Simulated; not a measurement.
Reactions of CH6AlFSi (`[CH3][AlH][SiH2]F`).

Isolated molecules relaxed with PBE0-D4/def2-TZVP; ΔE leaves out vibrations. CBS: MP2 limit from def2 TZ/QZ plus the TZ coupled-cluster correction, frozen cores. This one scheme is used for every species. DFT in def2-TZVPP. B3LYP here is the variant with VWN-RPA as its local correlation; programs differ in this. def2 core potentials past Kr. For Sb outer-core shells are correlated without core-valence functions, which leaves a few kJ/mol of doubt a bond. Each species was taken in one conformer, which may not be the lowest. Close contacts that the SMILES don't draw, and that count in the energies: S···Al 2.56 Å in `[CH3][AlH][O]CS`.

```json
{"reaction": "`[CH3][AlH][SiH2]F` + `OCS` → `[CH3][AlH][O]CS` + `F[SiH3]`", "B3LYP-D4 (kJ/mol)": "-176", "ωB97X-V (kJ/mol)": "-173"}
{"reaction": "`[CH3][AlH][SiH2]F` + H₂ → `F[SiH2][AlH2]` + CH₄", "B3LYP-D4 (kJ/mol)": "-25", "ωB97X-V (kJ/mol)": "-26"}
{"reaction": "`[CH3][AlH][SiH2]F` + `O[SiH2][SiH3]` → `O[SiH2][SiH2][SiH2]F` + `[CH3][AlH2]`", "B3LYP-D4 (kJ/mol)": "-9", "ωB97X-V (kJ/mol)": "-9"}
{"reaction": "`[CH3][AlH][SiH2]F` + `[SbH3]` → `[CH3][AlH][SiH2][SbH2]` + H–F", "B3LYP-D4 (kJ/mol)": "65", "ωB97X-V (kJ/mol)": "70"}
{"reaction": "`[CH3][AlH][SiH2]F` + `NC[SiH3]` → `[CH3][AlH][NH]C[SiH3]` + `F[SiH3]`", "B3LYP-D4 (kJ/mol)": "-109", "ωB97X-V (kJ/mol)": "-104"}
{"reaction": "`[CH3][AlH][SiH2]F` + HCl → `F[SiH2][AlH][Cl]` + CH₄", "B3LYP-D4 (kJ/mol)": "-175", "ωB97X-V (kJ/mol)": "-174"}
{"reaction": "`[CH3][AlH][SiH2]F` + `BC(=C)S` → `BC(=C)S[SiH2]F` + `[CH3][AlH2]`", "B3LYP-D4 (kJ/mol)": "-65", "ωB97X-V (kJ/mol)": "-66"}
{"reaction": "`[CH3][AlH][SiH2]F` + HCl → `[CH3][AlH][Cl]` + `F[SiH3]`", "B3LYP-D4 (kJ/mol)": "-180", "ωB97X-V (kJ/mol)": "-181"}
{"reaction": "`[CH3][AlH][SiH2]F` + `CNB(F)F` → `CN(C)B(F)F` + `F[SiH2][AlH2]`", "B3LYP-D4 (kJ/mol)": "68", "ωB97X-V (kJ/mol)": "65"}
{"reaction": "`[CH3][AlH][SiH2]F` + `[SiH3]Cl` → `F[SiH2][SiH2]Cl` + `[CH3][AlH2]`", "B3LYP-D4 (kJ/mol)": "3", "ωB97X-V (kJ/mol)": "3"}
```

Task: Give the CCSD(T)/CBS values in the same order. (Best estimate.)

Result: Computed: -176, -22, -8, 49, -109, -174, -68, -183, 69, 5 kJ/mol.

Largest T1 diagnostic: 0.014, for `[SbH3]`.

Wall-clock times of runs on species here (2 to 15 atoms): PBE0-D4/def2-TZVPP single point (24 runs), 0.05 to 7.5 s each on 2 to 4 threads; wB97X-V/def2-TZVPP single point (24 runs), 0.15 to 17 s each on 2 to 4 threads; CCSD(T)/def2-TZVPP single point (24 runs), 0.1 s to 5.6 min each on 2 to 4 threads, plus one NVIDIA H100 GPU for 2 of the runs; PBE0-D4/def2-TZVP vibrational analysis (21 runs), 0.15 s to 3.7 min each on 2 to 4 threads. They ran on various AMD EPYC, Arm Neoverse and Intel Xeon processors (where recorded). Some hosts and some GPUs were shared, so the times are rough. The program was a development build.
